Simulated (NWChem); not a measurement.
|  | SMILES | formula | geometry optimised at |
|---|---|---|---|
| A | [SiH3][Se]Br | SiH3SeBr | PBE-D3(BJ)/def2-SVP |
| B | F[SiH](C#C)C#C | C4H3FSi | B3LYP/6-31G* (spherical d) |
| C | [NH]=[Cr](=[O])([OH])[Cl] | CrNH2O2Cl | PBE-D3(BJ)/def2-SVP |
| D | CC[SiH](F)Cl | C2H6ClFSi | PBE-D3(BJ)/def2-SVP |

**Question.** Rank by dipole moment, lowest first, as NWChem gives it at TPSS/STO-3G. Flexible species stand in one conformer each, which need not be the lowest.

**Answer.** B (0.36 D), A (2.05 D), D (2.73 D), C (3.36 D)
